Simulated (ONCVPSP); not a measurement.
**Pseudopotential generation for chromium: ONCV, PBE, scalar-relativistic.**

- Element: Cr (Z = 24)
- Generator: ONCVPSP 4.0.1
- Type: optimised norm-conserving Vanderbilt (ONCV)
- Functional: PBE
- Relativity: scalar-relativistic
- Frozen core: [Ne]
- Valence charge: 14
- Reference configuration: 3s2 3p6 3d5 4s1
- Partial waves: 3s+4s: rc 1.50 bohr, ncon 4, nbas 8, qcut 9.3 1/bohr, 2 projectors; 3p: rc 1.10 bohr, ncon 4, nbas 8, qcut 11.9 1/bohr, 2 projectors, debl 1.8 Ha; 3d: rc 1.20 bohr, ncon 4, nbas 9, qcut 12.3 1/bohr, 2 projectors, debl 3.1 Ha
- Local potential: polynomial inside 0.80 bohr (lpopt 5, dvloc0 3 Ha)
- Core correction: Teter function, fcfact 5, rcfact 1.55

All-electron outer shells of the reference configuration (PBE, scalar-relativistic, ld1.x):

```tsv
shell	level (eV)	outermost node (bohr)	outermost maximum (bohr)
2p	-560.70	–	0.20
3s	-73.99	0.36	0.78
3p	-45.44	0.33	0.80
4s	-4.01	1.12	2.74
3d	-2.91	–	0.84
```

What the tests gave:

| Item | Value |
| --- | --- |
| Cutoffs needed | 58 Ha and 67 Ha (the cutoffs (Ha) at which the residual kinetic energy of the hardest occupied pseudo-wave falls to 1 and 0.1 mHa per electron) |
| Ghost test | no bound ghost flagged; no localised positive-energy state flagged |
| Configuration tests | 2 of 4 tests not solved or not reliable |
| rms error of d²Exc/dni dnj | 1.72 mHa without and 1.98 mHa with the model core |

Generation and tests took about 4.8 s on one core of a shared server CPU.
